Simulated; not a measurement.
**Nudged elastic band run: BH₈NOSi**

Input file:

```yaml
crystal:
  periodic: [false, false, false]
  atoms:
    - { symbol: B, position_ang: [0.003484, 0.186872, 0.399278] }
    - { symbol: O, position_ang: [-0.787908, 0.016182, 1.572758] }
    - { symbol: H, position_ang: [-1.727622, 0.001608, 1.370518] }
    - { symbol: H, position_ang: [1.053466, -0.447522, 0.400771] }
    - { symbol: H, position_ang: [-0.598729, 0.179407, -0.681632] }
    - { symbol: "N", position_ang: [0.577274, 1.828105, 0.505095] }
    - { symbol: H, position_ang: [1.504085, 1.892263, 0.076117] }
    - { symbol: Si, position_ang: [-0.652187, 2.89624, -0.262087] }
    - { symbol: H, position_ang: [-0.494019, 2.74483, -1.729222] }
    - { symbol: H, position_ang: [-1.979398, 2.450855, 0.228206] }
    - { symbol: H, position_ang: [-0.41466, 4.317672, 0.132298] }
    - { symbol: H, position_ang: [0.696816, 1.974587, 1.512299] }
basis:
  gaussian: { orbitals: def2-SVP }
hamiltonian:
  xc: r2scan
neb:
  order_check: false
  images: 9
  f_tol: 0.05
  max_iterations: 60
  final_atoms:
    - { symbol: B, position_ang: [0.46445682, 0.43635048, -0.06688922] }
    - { symbol: O, position_ang: [-0.71367905, -0.05667591, 1.96258804] }
    - { symbol: H, position_ang: [-1.54487741, -0.28781313, 1.52435534] }
    - { symbol: H, position_ang: [1.37462951, -0.30155962, 0.21893605] }
    - { symbol: H, position_ang: [-0.49248359, 0.04039965, -0.69963653] }
    - { symbol: "N", position_ang: [0.62199707, 1.84518129, 0.07293214] }
    - { symbol: H, position_ang: [1.47443325, 2.17253069, 0.52247839] }
    - { symbol: Si, position_ang: [-0.54072731, 3.05390076, -0.42904265] }
    - { symbol: H, position_ang: [-1.21998355, 2.61300793, -1.67848754] }
    - { symbol: H, position_ang: [-1.59796471, 3.28109195, 0.61251858] }
    - { symbol: H, position_ang: [0.1634742, 4.35235373, -0.64376903] }
    - { symbol: H, position_ang: [-0.80867324, 0.89233116, 2.12841543] }
  initial_path:
    images:
      - { positions_ang: [[0.003484, 0.186872, 0.399278], [-0.787908, 0.016182, 1.572758], [-1.727622, 0.001608, 1.370518], [1.053466, -0.447522, 0.400771], [-0.598729, 0.179407, -0.681632], [0.577274, 1.828105, 0.505095], [1.504085, 1.892263, 0.076117], [-0.652187, 2.89624, -0.262087], [-0.494019, 2.74483, -1.729222], [-1.979398, 2.450855, 0.228206], [-0.41466, 4.317672, 0.132298], [0.696816, 1.974587, 1.512299]] }
      - { positions_ang: [[0.03610542, 0.15586509, 0.32341091], [-0.6407366, 0.01267047, 1.61140502], [-1.57568384, -0.07208734, 1.4932437], [1.09456511, -0.33153841, 0.23239469], [-0.63457271, 0.1342727, -0.68522013], [0.46603771, 1.81744425, 0.5286435], [1.25754474, 1.91610044, 0.38596206], [-0.63208136, 2.93361979, -0.31070262], [-0.53377834, 2.70343037, -1.75381109], [-1.952011, 2.67865872, 0.17289753], [-0.24771177, 4.28866376, 0.0015753], [0.54292464, 1.80399917, 1.52460013]] }
      - { positions_ang: [[0.06872683, 0.12485818, 0.24754381], [-0.49356519, 0.00915894, 1.65005203], [-1.42374567, -0.14578268, 1.6159694], [1.13566423, -0.21555482, 0.06401837], [-0.67041642, 0.0891384, -0.68880826], [0.35480141, 1.80678349, 0.552192], [1.01100447, 1.93993788, 0.69580711], [-0.61197572, 2.97099958, -0.35931824], [-0.57353769, 2.66203074, -1.77840018], [-1.924624, 2.90646244, 0.11758907], [-0.08076354, 4.25965551, -0.12914739], [0.38903328, 1.63341134, 1.53690126]] }
      - { positions_ang: [[0.10134825, 0.09385126, 0.17167672], [-0.34639379, 0.00564741, 1.68869905], [-1.27180751, -0.21947802, 1.73869511], [1.17676334, -0.09957122, -0.10435794], [-0.70626013, 0.0440041, -0.69239639], [0.24356512, 1.79612274, 0.57574051], [0.76446421, 1.96377532, 1.00565217], [-0.59187008, 3.00837938, -0.40793386], [-0.61329703, 2.62063111, -1.80298926], [-1.897237, 3.13426616, 0.0622806], [0.08618469, 4.23064727, -0.25987009], [0.23514193, 1.4628235, 1.54920239]] }
      - { positions_ang: [[0.13396967, 0.06284435, 0.09580962], [-0.19922238, 0.00213587, 1.72734607], [-1.11986934, -0.29317336, 1.86142081], [1.21786246, 0.01641237, -0.27273425], [-0.74210385, -0.0011302, -0.69598452], [0.13232883, 1.78546199, 0.59928901], [0.51792394, 1.98761277, 1.31549723], [-0.57176443, 3.04575917, -0.45654948], [-0.65305638, 2.57923147, -1.82757835], [-1.86985, 3.36206987, 0.00697214], [0.25313292, 4.20163903, -0.39059279], [0.08125057, 1.29223567, 1.56150352]] }
      - { positions_ang: [[0.16659108, 0.03183744, 0.01994253], [-0.05205098, -0.00137566, 1.76599308], [-0.96793118, -0.3668687, 1.98414651], [1.25896157, 0.13239596, -0.44111056], [-0.77794756, -0.0462645, -0.69957265], [0.02109254, 1.77480124, 0.62283751], [0.27138368, 2.01145021, 1.62534228], [-0.55165879, 3.08313896, -0.5051651], [-0.69281572, 2.53783184, -1.85216744], [-1.842463, 3.58987359, -0.04833633], [0.42008115, 4.17263078, -0.52131548], [-0.07264079, 1.12164784, 1.57380465]] }
      - { positions_ang: [[0.22616423, 0.11274005, 0.00257618], [-0.18437659, -0.01243571, 1.80531207], [-1.08332042, -0.35105759, 1.89218827], [1.28209516, 0.04560484, -0.30910124], [-0.72085476, -0.02893167, -0.69958543], [0.14127344, 1.78887725, 0.51285644], [0.51199359, 2.0436663, 1.4047695], [-0.5494725, 3.07729132, -0.48994061], [-0.79824929, 2.55286706, -1.81743146], [-1.79356334, 3.52811726, 0.08383465], [0.36875976, 4.20857537, -0.54580619], [-0.21984728, 1.07578451, 1.68472681]] }
      - { positions_ang: [[0.28573738, 0.19364266, -0.01479017], [-0.31670221, -0.02349576, 1.84463107], [-1.19870967, -0.33524647, 1.80023004], [1.30522875, -0.04118627, -0.17709192], [-0.66376197, -0.01159884, -0.6995982], [0.26145435, 1.80295326, 0.40287536], [0.75260351, 2.0758824, 1.18419672], [-0.5472862, 3.07144368, -0.47471612], [-0.90368285, 2.56790228, -1.78269548], [-1.74466368, 3.46636094, 0.21600563], [0.31743837, 4.24451996, -0.5702969], [-0.36705377, 1.02992117, 1.79564897]] }
      - { positions_ang: [[0.34531053, 0.27454527, -0.03215652], [-0.44902782, -0.03455581, 1.88395006], [-1.31409892, -0.31943536, 1.70827181], [1.32836234, -0.12797739, -0.04508259], [-0.60666918, 0.00573399, -0.69961098], [0.38163526, 1.81702927, 0.29289429], [0.99321342, 2.1080985, 0.96362395], [-0.5450999, 3.06559604, -0.45949163], [-1.00911642, 2.5829375, -1.7479595], [-1.69576402, 3.40460461, 0.34817662], [0.26611698, 4.28046455, -0.59478761], [-0.51426026, 0.98405783, 1.90657112]] }
      - { positions_ang: [[0.40488368, 0.35544788, -0.04952287], [-0.58135343, -0.04561586, 1.92326905], [-1.42948816, -0.30362424, 1.61631357], [1.35149593, -0.2147685, 0.08692673], [-0.54957639, 0.02306682, -0.69962376], [0.50181616, 1.83110528, 0.18291322], [1.23382334, 2.14031459, 0.74305117], [-0.5429136, 3.0597484, -0.44426714], [-1.11454998, 2.59797272, -1.71322352], [-1.64686437, 3.34284828, 0.4803476], [0.21479559, 4.31640914, -0.61927832], [-0.66146675, 0.9381945, 2.01749328]] }
      - { positions_ang: [[0.46445682, 0.43635048, -0.06688922], [-0.71367905, -0.05667591, 1.96258804], [-1.54487741, -0.28781313, 1.52435534], [1.37462951, -0.30155962, 0.21893605], [-0.49248359, 0.04039965, -0.69963653], [0.62199707, 1.84518129, 0.07293214], [1.47443325, 2.17253069, 0.52247839], [-0.54072731, 3.05390076, -0.42904265], [-1.21998355, 2.61300793, -1.67848754], [-1.59796471, 3.28109195, 0.61251858], [0.1634742, 4.35235373, -0.64376903], [-0.80867324, 0.89233116, 2.12841543]] }
```

Run as:

```bash
$ dft run input.yaml --threads 4 --pin off --max-ram 5120MiB --backend cpu --events-out ev --progress --plain --runs-dir out
```

Output, in part (warnings, iteration lines, the closing report on the highest movable image, with atoms numbered from 0):

```
NEB end point (image 0): max|allowed force component| = 1.874e-2 eV/Å (the criterion of neb.relax_end_points is 1.000e-2)
NEB end point (image 10): max|allowed force component| = 2.618e-2 eV/Å (the criterion of neb.relax_end_points is 1.000e-2)
NEB iter   1: max|band force component| = 4.587e1 eV/Å  barrier→ = 8.7249 eV  barrier← = 8.2690 eV  Δτ_max = 0.2000 Å  (288 SCF iters)
NEB iter   2: max|band force component| = 4.670e0 eV/Å  barrier→ = 2.6343 eV  barrier← = 2.1784 eV  Δτ_max = 0.1960 Å  (290 SCF iters)
NEB iter   3: max|band force component| = 2.887e0 eV/Å  barrier→ = 1.6632 eV  barrier← = 1.2073 eV  Δτ_max = 0.1955 Å  (273 SCF iters)
NEB iter   4: max|band force component| = 1.588e0 eV/Å  barrier→ = 1.2714 eV  barrier← = 0.8154 eV  Δτ_max = 0.1983 Å  (256 SCF iters)
NEB iter   5: max|band force component| = 1.295e0 eV/Å  barrier→ = 1.1021 eV  barrier← = 0.6462 eV  Δτ_max = 0.2000 Å  (247 SCF iters)
NEB iter   6: max|band force component| = 1.124e0 eV/Å  barrier→ = 0.9345 eV  barrier← = 0.4785 eV  Δτ_max = 0.2000 Å  (255 SCF iters)
NEB iter   7: max|band force component| = 1.762e0 eV/Å  barrier→ = 0.8236 eV  barrier← = 0.3676 eV  Δτ_max = 0.0999 Å  (259 SCF iters)
NEB iter   8: max|band force component| = 8.870e-1 eV/Å  barrier→ = 0.6748 eV  barrier← = 0.2189 eV  Δτ_max = 0.1004 Å  (255 SCF iters)
NEB iter   9: max|band force component| = 7.847e-1 eV/Å  barrier→ = 0.6711 eV  barrier← = 0.2151 eV  CI = image 5  Δτ_max = 0.2000 Å  (249 SCF iters)
NEB iter  10: max|band force component| = 5.769e-1 eV/Å  barrier→ = 0.8132 eV  barrier← = 0.3573 eV  CI = image 5  Δτ_max = 0.0736 Å  (260 SCF iters)
NEB iter  11: max|band force component| = 2.774e-1 eV/Å  barrier→ = 0.7863 eV  barrier← = 0.3304 eV  CI = image 5  Δτ_max = 0.1525 Å  (250 SCF iters)
NEB iter  12: max|band force component| = 2.480e-1 eV/Å  barrier→ = 0.7744 eV  barrier← = 0.3185 eV  CI = image 5  Δτ_max = 0.1519 Å  (250 SCF iters)
NEB iter  13: max|band force component| = 2.014e-1 eV/Å  barrier→ = 0.7683 eV  barrier← = 0.3123 eV  CI = image 5  Δτ_max = 0.0757 Å  (256 SCF iters)
NEB iter  14: max|band force component| = 1.786e-1 eV/Å  barrier→ = 0.7656 eV  barrier← = 0.3097 eV  CI = image 5  Δτ_max = 0.0974 Å  (257 SCF iters)
NEB iter  15: max|band force component| = 3.940e-1 eV/Å  barrier→ = 0.7641 eV  barrier← = 0.3081 eV  CI = image 5  Δτ_max = 0.0487 Å  (259 SCF iters)
NEB iter  16: max|band force component| = 1.276e-1 eV/Å  barrier→ = 0.7634 eV  barrier← = 0.3074 eV  CI = image 5  Δτ_max = 0.0208 Å  (253 SCF iters)
NEB iter  17: max|band force component| = 5.419e-2 eV/Å  barrier→ = 0.7632 eV  barrier← = 0.3072 eV  CI = image 5  Δτ_max = 0.0930 Å  (247 SCF iters)
NEB iter  18: max|band force component| = 1.497e-1 eV/Å  barrier→ = 0.7631 eV  barrier← = 0.3072 eV  CI = image 5  Δτ_max = 0.0458 Å  (226 SCF iters)
NEB iter  19: max|band force component| = 6.244e-2 eV/Å  barrier→ = 0.7631 eV  barrier← = 0.3072 eV  CI = image 5  Δτ_max = 0.0285 Å  (226 SCF iters)
NEB iter  20: max|band force component| = 4.854e-2 eV/Å  barrier→ = 0.7631 eV  barrier← = 0.3072 eV  CI = image 5  Δτ_max = 0.0000 Å  (464 SCF iters)
Total energy: -12213.04259317 eV, -448.8210370014 hartree
Atom 0 at     0.119393     0.275884     0.216800 Å, force     0.000547     0.001900     0.000402 eV/Å
Atom 1 at    -0.368480     0.050861     1.727591 Å, force    -0.001265    -0.000786    -0.003184 eV/Å
Atom 2 at    -1.318861    -0.127033     1.759809 Å, force     0.000030     0.000472     0.002389 eV/Å
Atom 3 at     1.136173    -0.349026     0.009080 Å, force    -0.000016    -0.000554     0.000813 eV/Å
Atom 4 at    -0.812683     0.102995    -0.551926 Å, force    -0.000055    -0.000486    -0.000602 eV/Å
Atom 5 at     0.369442     1.819661     0.505866 Å, force     0.000078     0.000275    -0.000452 eV/Å
Atom 6 at     1.353660     2.058140     0.635262 Å, force     0.000168     0.001085    -0.000063 eV/Å
Atom 7 at    -0.576694     2.996072    -0.410944 Å, force    -0.001938     0.001234     0.001665 eV/Å
Atom 8 at    -0.311579     2.916608    -1.877202 Å, force     0.000390    -0.001437    -0.000303 eV/Å
Atom 9 at    -2.014450     2.704323    -0.148966 Å, force     0.000340    -0.001646     0.000051 eV/Å
Atom 10 at    -0.250000     4.374099     0.063792 Å, force     0.001700     0.000085     0.000467 eV/Å
Atom 11 at    -0.145318     1.218515     1.595235 Å, force     0.000020    -0.000143    -0.001184 eV/Å
Dipole moment:    -0.163616     0.346421     0.236668 e Å
```

It converged. A structure lower than the last end lies on the path between it and the top, so the climb from that side starts below the end, which may itself be a saddle point or a shallow side well. A vibrational analysis at the climbing image gives one clearly imaginary mode, 1153i cm⁻¹: a first-order saddle point. The orbitals stay closed-shell, which can raise the energy where a bond breaks towards radicals; this wasn't checked here.

Final band (atoms are numbered from 1 in the order of the input):

| image | path coordinate (Å) | energy (kJ/mol) | B1–O2 (Å) | N6–H12 (Å) | O2–H12 (Å) |
| --- | --- | --- | --- | --- | --- |
| 0 | 0.00 | 0.0 | 1.43 | 1.02 | 2.46 |
| 1 | 0.46 | 0.4 | 1.43 | 1.02 | 2.39 |
| 2 | 0.92 | 0.9 | 1.43 | 1.02 | 2.36 |
| 3 | 1.38 | 3.7 | 1.43 | 1.03 | 2.20 |
| 4 | 1.84 | 25.8 | 1.48 | 1.06 | 1.73 |
| 5 | 2.30 | 73.6 | 1.60 | 1.35 | 1.20 |
| 6 | 2.83 | 48.2 | 1.81 | 1.93 | 0.99 |
| 7 | 3.36 | 43.1 | 2.03 | 2.41 | 0.97 |
| 8 | 3.89 | 43.3 | 2.19 | 2.55 | 0.97 |
| 9 | 4.42 | 43.7 | 2.31 | 2.65 | 0.97 |
| 10 | 4.95 | 44.0 | 2.40 | 2.68 | 0.97 |

Run time: 4.3 min on 4 threads of Arm Neoverse V2, on a shared host, peak memory 0.16 GiB.
